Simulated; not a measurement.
Consider the hydrogenolysis of a Zn–C bond: `N=[C](F)[Zn][F]` + H₂ → `[F][ZnH]` + `N=CF`.

Program: an electronic-structure code. Geometries: PBE0-D4/def2-TZVP. ΔE: electronic, gas phase. CCSD(T)/CBS adds triple-zeta CCSD(T) − MP2 to the extrapolated MP2 energy (def2 sets, frozen cores). This one scheme is used for every species. DFT in def2-TZVPP. Scalar relativity is left out up to krypton. One conformer a species, not always the lowest.

| level | ΔE (kJ/mol) |
| --- | --- |
| PBE-QIDH | -43.5 |
| CAM-B3LYP | -46.9 |
| CCSD/def2-TZVPP | -46.6 |
| MP2/def2-QZVPP | -32.7 |

Problem. What does CCSD(T)/CBS give? (Estimate.)

Solution. The program gave: -36.5 kJ/mol. The listed levels differ from it by -7.0, -10.4, -10.1, 3.8 kJ/mol.

Largest T1 diagnostic among the species: 0.018.

From r2SCAN to r2SCAN0 (25 % exact exchange), in def2-TZVPP and without D4, ΔE moves by −8.8 kJ/mol. In def2-TZVPP, CCSD(T) changes the Hartree–Fock value by +26.9 kJ/mol (the triples alone add +6.1 kJ/mol) and MP2 by +32.0 kJ/mol.

CCSD(T)/CBS has its own doubt, a few kJ/mol, so smaller differences from it don't rank the levels.

Wall-clock times of runs on species here (2 to 6 atoms): PBE0-D4/def2-TZVPP single point (4 runs), 0.05 to 2.4 s each on 2 to 4 threads; CCSD(T)/def2-QZVPP single point (2 runs), 0.15 s to 5.7 min each on 2 threads. They ran on various AMD EPYC and Arm Neoverse processors (where recorded). Some hosts were shared, and the program was a development build.
